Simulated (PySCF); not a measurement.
The vertical singlet excitations below were computed for one of the candidates. Method: TDDFT CAM-B3LYP/def2-SVPD, vertical, gas phase, core orbitals frozen in the response (PySCF 2.14.0, density-fitted response routines). Geometries: GFN2-xTB, one conformer each.

```tsv
state	λ (nm)	f
S1	185.0	0.068
S2	177.4	0.092
S3	173.8	0.206
S4	166.7	0.0052
S5	157.4	0.011
S6	156.5	0.013
S7	154.4	0.0066
S8	151.5	0.013
```

Triplets computed (Tamm–Dancoff): 4.37, 6.58, 6.92 eV.

Orbital energies (eV): HOMO-3 -11.29, HOMO-2 -10.45, HOMO-1 -9.17, HOMO -8.69, LUMO 1.05, LUMO+1 1.26, LUMO+2 1.87.

Question: Which structure fits? All have the formula C6H9FO.
A. `C=CC[C@@H](C(F)=O)C`
B. `F[C@@H]1COCC12CC2`
C. `CC[C@H](O)C1=C(F)C1`
D. `CC1=C[C@H](F)COC1`

Answer: D. Its S1 lies at 6.70 eV; the nearest of the others has S1 at 6.15 eV. S1 is HOMO→LUMO (45%), HOMO-1→LUMO (40%). Löwdin shares by element: HOMO carbon 73% or more (atoms not listed hold the other 27%); LUMO carbon 56% or more (atoms not listed hold the other 44%). At the same level the other candidates give, for their lowest levels:
- `CC[C@H](O)C1=C(F)C1`: 202 nm (f 0.015); 186 nm (f 0.118); 174 nm (f 0.011); 170 nm (f 0.010); 165 nm (f 0.012); T1 4.40 eV; HOMO -8.40, LUMO 0.87 eV
- `C=CC[C@H](C)C(=O)F`: 205 nm (f 0.001); 169 nm (f 0.050); 165 nm (f 0.324); 163 nm (f 0.092); 156 nm (f 0.009); T1 4.50 eV; HOMO -9.23, LUMO 0.58 eV
- `F[C@@H]1COCC12CC2`: 168 nm (f 0.006); 158 nm (f 0.007); 154 nm (f 0.036); 151 nm (f 0.014); 148 nm (f 0.020); T1 7.15 eV; HOMO -9.11, LUMO 1.36 eV

Run times: 4 timed runs behind this (TDDFT CAM-B3LYP/def2-SVPD; inputs of 17 atoms) needed 40 s to 4.6 min of wall time each, on one thread of various Arm Neoverse and Intel Xeon processors (where recorded). Some hosts were shared with other jobs.
